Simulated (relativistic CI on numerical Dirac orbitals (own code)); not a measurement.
Ts¹⁰¹⁺: q coefficients and field-shift factors

These numbers are calculated, not measured: Dirac-Coulomb-Breit CI, separate exchange-only KLI orbitals for each configuration, derivatives by finite differences, unscaled Slater integrals, QED left out (own radial code, finite nucleus).

CI space (outside the closed core [Ne]): 3s²3p⁴, 3s²3p³3d, 3s3p⁵, 3s²3p²3d², 3p⁶, 3s3p⁴3d, 3p⁴3d², 3s3p³3d². Levels of other configurations are missing.

With x = (α/α₀)² − 1 an excitation energy changes as ω = ω₀ + qx; K = 2q/ω₀ is the relative enhancement. Terms are leading LS components, so labels can repeat. The field-shift factor is F = δν/δ⟨r²⟩ for the transition from the lowest level.

Lowest level 3s²3p⁴ ³P2.

| Level | ω₀ (cm⁻¹) | q (cm⁻¹) | K | F (GHz/fm²) |
| --- | --- | --- | --- | --- |
| 3s²3p⁴ ¹S0 | 297567 | 41010 | 0.276 | 83.4 |
| 3s²3p³3d ³D°2 | 3524164 | 460400 | 0.261 | 1650 |
| 3s²3p³3d ³F°3 | 3648521 | 445300 | 0.244 | 1680 |
| 3s²3p³3d ³D°1 | 3663701 | 478800 | 0.261 | 1610 |
| 3s²3p³3d ³P°0 | 3672399 | 507200 | 0.276 | 1640 |
| 3s²3p²3d² ³F2 | 7190222 | 958700 | 0.267 | 3230 |
| 3s²3p²3d² ³P0 | 7593077 | 1.032e+06 | 0.272 | 3270 |
| 3s²3p³3d ³F°4 | 8841617 | 6.035e+06 | 1.37 | 3850 |
| 3s²3p³3d ³D°2 | 8992917 | 6.085e+06 | 1.35 | 3690 |
| 3s²3p³3d ³D°3 | 9236299 | 6.092e+06 | 1.32 | 3780 |
| 3s²3p³3d ³D°1 | 9419242 | 6.126e+06 | 1.3 | 3830 |
| 3s²3p²3d² ³F3 | 12605127 | 6.562e+06 | 1.04 | 5340 |
| 3s²3p²3d² ³P2 | 12763952 | 6.568e+06 | 1.03 | 5360 |

At this charge energies of transitions that change n are usually good to better than 1 %, and those within a shell (Δn = 0) to a few per cent.
